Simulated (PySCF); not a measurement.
Molfile (atoms numbered from 1):
```
C4H3F3N2S
     RDKit          3D

 13 13  0  0  0  0  0  0  0  0999 V2000
    2.7719   -0.1255    0.0825 N   0  0  0  0  0  0  0  0  0  0  0  0
    1.4558    0.1712   -0.1055 C   0  0  0  0  0  0  0  0  0  0  0  0
    0.4822   -0.5684    0.3259 N   0  0  0  0  0  0  0  0  0  0  0  0
   -0.7148    0.0216    0.0468 C   0  0  0  0  0  0  0  0  0  0  0  0
   -1.9698   -0.6773    0.4645 C   0  0  0  0  0  0  0  0  0  0  0  0
   -2.0145   -0.8676    1.7868 F   0  0  0  0  0  0  0  0  0  0  0  0
   -2.0845   -1.8790   -0.1106 F   0  0  0  0  0  0  0  0  0  0  0  0
   -3.0509    0.0359    0.1236 F   0  0  0  0  0  0  0  0  0  0  0  0
   -0.6823    1.2078   -0.6038 C   0  0  0  0  0  0  0  0  0  0  0  0
    0.9542    1.6449   -0.8860 S   0  0  0  0  0  0  0  0  0  0  0  0
    2.9423   -1.0794    0.3590 H   0  0  0  0  0  0  0  0  0  0  0  0
    3.4367    0.2543   -0.5687 H   0  0  0  0  0  0  0  0  0  0  0  0
   -1.5031    1.8282   -0.9229 H   0  0  0  0  0  0  0  0  0  0  0  0
  1  2  1  0
  2  3  2  0
  3  4  1  0
  4  5  1  0
  5  6  1  0
  5  7  1  0
  5  8  1  0
  4  9  2  0
  9 10  1  0
 10  2  1  0
  1 11  1  0
  1 12  1  0
  9 13  1  0
M  END
```

Geometry: PBE0-D3(BJ)/def2-TZVP; GIAO absolute shieldings from PySCF 2.14.0 with density-fitted response routines, gas phase, non-relativistic, averaged over equivalent atoms.

At KT3/pcSseg-2 (409 basis functions):
```
   atoms  σ (ppm)
      N3    -15.3
      N1    179.3
      C2     18.9
      C4     40.1
      C5     52.3
      C9     74.9
F6/F7/F8    241.2
     S10    328.0
     H13    24.78
 H11/H12    27.07
```

Q: Predict the values at wB97X-D/pcSseg-2 on the same geometry.

A: 
| atoms | σ at wB97X-D/pcSseg-2 | change |
| --- | --- | --- |
| N3 | -29.0 | -13.7 |
| N1 | 182.8 | +3.5 |
| C2 | 3.0 | -15.9 |
| C4 | 30.0 | -10.1 |
| C5 | 53.4 | +1.1 |
| C9 | 65.9 | -9.0 |
| F6/F7/F8 | 256.3 | +15.1 |
| S10 | 288.2 | -39.8 |
| H13 | 24.62 | -0.16 |
| H11/H12 | 27.08 | +0.01 |

The largest change is at S10 (aromatic ring sulfur). Cost: 409 basis functions. The order of the carbon signals is the same at both levels.

Wall-clock times with 13 atoms in the input: KT3/pcSseg-2 NMR shielding, 67 s; wB97X-D/pcSseg-2 NMR shielding, 69 s. They ran on 2 threads of AMD EPYC 7B13. The times give a sense of scale, and aren't a controlled comparison. The hosts were shared with other jobs.
